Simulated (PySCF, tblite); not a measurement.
Isomers of C6H9FSSi, one GFN2-xTB conformer each. Single-point energies are computed at PBE0/pcSseg-1 (PySCF, gas phase, no added dispersion term), electronic only.

Question: Rank them by PBE0/pcSseg-1 energy, lowest first (kJ/mol).
A. `[CH3:1][Si@H:2]([CH2:3][F:4])[c:5]1[cH:6][cH:7][cH:8][s:9]1` with C1–Si2–C3–F4 -60°, C1–Si2–C5–C6 109°
B. `[CH:1]#[C:2][C@:3]([CH3:4])([SiH3:5])[C:6](=[S:7])[CH2:8][F:9]` with C2–C3–C6–S7 -151°, C3–C6–C8–F9 36°

Answer: A (0.0), B (291.9).

As drawn, the lower has an aromatic ring, which the higher lacks; the higher has a C≡C bond and a C=S bond, which the lower lacks. GFN2-xTB itself gives, in the same order: 0.0, 130.6. Both levels put the same isomer lowest.

Question: Which frontier levels, dipoles and rotational constants go with these structures?

Answer: 
```
                   SMILES  HOMO (eV, PBE0/pcSseg-1)  LUMO (eV)  dipole (D)       A, B, C (MHz)
       C[Si@H](CF)c1cccs1                     -6.95      -0.73        0.84  1989, 775.4, 616.4
C#C[C@](C)([SiH3])C(=S)CF                     -6.63      -2.39        1.26   1307, 1044, 880.7
```

Question: What happens when harmonic zero-point energies from GFN2-xTB frequencies are added?

Answer: 
| SMILES | ZPE (kJ/mol) | electronic (kJ/mol) | with ZPE (kJ/mol) |
| --- | --- | --- | --- |
| C[Si@H](CF)c1cccs1 | 340.6 | 0.0 | 0.0 |
| C#C[C@](C)([SiH3])C(=S)CF | 324.1 | 291.9 | 275.4 |

The zero-point energies span 16.5 kJ/mol. The order is unchanged.

Wall-clock times with 18 atoms in the input: PBE0/pcSseg-1 NMR shielding in PySCF (2 runs), 47 to 84 s each. They ran on one thread of Arm Neoverse N1 or Arm Neoverse V1. The times give a sense of scale. The hosts were shared with other jobs.
